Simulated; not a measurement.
## Match the barriers

Saddle point of CH$_{6}$F$_{2}$OSi, singlet (SiH₂OF₂ ([OH][SiH]([F])[F]) + CH₄ → CH₄F₂Si ([CH3][SiH]([F])[F]) + H₂O; bonds formed: Si1–C7, O2–H6; bonds broken: Si1–O2, H6–C7), PBE0-D4/def2-TZVP structure:

```
11
angstrom
Si 0.1446 0.4788 -0.8243
O 0.6336 1.2684 0.7641
F -0.4603 -0.5504 -1.9242
F -0.9637 1.6193 -1.0528
H 1.4914 0.6141 -1.3967
H 0.1475 0.0979 0.9277
C -0.2132 -1.1167 0.5401
H 0.0949 2.0289 1.0054
H -1.2440 -1.3464 0.2782
H 0.4698 -1.8175 0.0602
H -0.1007 -1.2764 1.6225
```

Computed with an electronic-structure code (basis: def2-TZVPP, with def2-QZVPP for the basis limit); correlated methods freeze the cores. Extrapolation: Hartree–Fock as exp(−7.88 √X), correlation as X^−2.97. Four methods, as single points on the PBE0-D4 structures, gave these electronic barriers from the start structure: 60.37, 64.91, 76.35, 92.23 kcal/mol.

Question: The methods were, in alphabetical order, BHLYP-D4, HF, PBE-D4, PBE0-D4. Which gave which? (Judge from chemistry; the calculation decides.)

Answer: By the calculation: PBE-D4 60.37; PBE0-D4 64.91; BHLYP-D4 76.35; HF 92.23 kcal/mol. For comparison, CCSD(T) at an estimated basis limit (MP2 extrapolated from triple and quadruple zeta, plus CCSD(T) − MP2 in triple zeta) gives 70.76 kcal/mol.

The T1 diagnostic stays at or below 0.012.

Labels in which every atom is bracketed show which atoms are joined, not bond orders.

For scale, one of the runs: CCSD(T)/def2-TZVPP, 250 basis functions, launched by `dft run in.yaml --threads 8 --pin off --events-out ev --progress --plain --max-ram 19148MiB`. Time: 22 s of wall clock on 8 CPU threads of an Intel Xeon 6975P-C; the host was shared. Peak host memory: 6 GiB.
